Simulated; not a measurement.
Values are calculated unless marked as measured or tabulated.
Exchange energies: the exact (Fock) value of the Kohn-Sham orbitals and density-functional approximations, as 100 (|E| - |E exact|)/|E exact|, negative where the magnitude is too small. Species: Mn2+ [Ar] 3d5; N4+ [He] 2s1; Si3+ [Ne] 3s1. Code: a radial shooting solver on a logarithmic mesh with Libxc functionals. Model: non-relativistic Kohn-Sham, exchange-only B88, spin-polarised, spherical densities, point nucleus. Every spin shell is full or empty, so the densities are truly spherical. Functionals are evaluated on that one density, not self-consistently.

| functional | Mn2+ | N4+ | Si3+ |
|---|---|---|---|
| exact (hartree) | -50.5985 | -4.66670 | -19.4750 |
| LDA | -6.53 | -13.29 | -8.43 |
| B88 | +0.14 | -0.33 | +0.02 |
| PW91 | +0.06 | -0.99 | -0.15 |
| PW86 | +0.36 | +0.42 | +0.57 |
| B86b | +0.18 | -0.40 | +0.09 |
| G96 | +0.33 | -0.12 | +0.11 |
| EV93 | +0.60 | +4.33 | +1.53 |
| revTPSS | -0.56 | +0.23 | -0.35 |
| r2SCAN | +0.07 | -0.18 | +0.07 |
| MS2 | -0.11 | +0.41 | +0.18 |
| Tao-Mo | -0.34 | +0.48 | -0.04 |
| TASK | -2.69 | -1.60 | -2.77 |

Timing: 3 timed runs behind this needed 0.05 to 0.11 s of wall time each, on one thread (processor not recorded).
